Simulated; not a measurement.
Removal energies from the roentgenium ion Rg+, [Rn] 5f14 6d10, by Delta-SCF beside the eigenvalue of the level emptied. All-electron calculation, non-relativistic Kohn-Sham, PBE, spin-polarised, spherical densities, point nucleus. Program: a radial shooting solver on a logarithmic mesh with Libxc functionals. Open shells are filled with parallel spins first.

removed from,final configuration,Delta-SCF (eV),-eigenvalue (eV)
6d,[Rn] 5f14 6d9,21.153,15.800
6p,[Hg] 5f14 6p5 6d10,60.038,53.774
6s,[Xe] 4f14 5d10 5f14 6s1 6p6 6d10,85.317,78.776
5f,[Rn] 5f13 6d10,99.598,90.194

Cost: 5 timed runs behind this needed 0.27 to 0.38 s of wall time each (median 0.28 s), on one thread (processor not recorded).
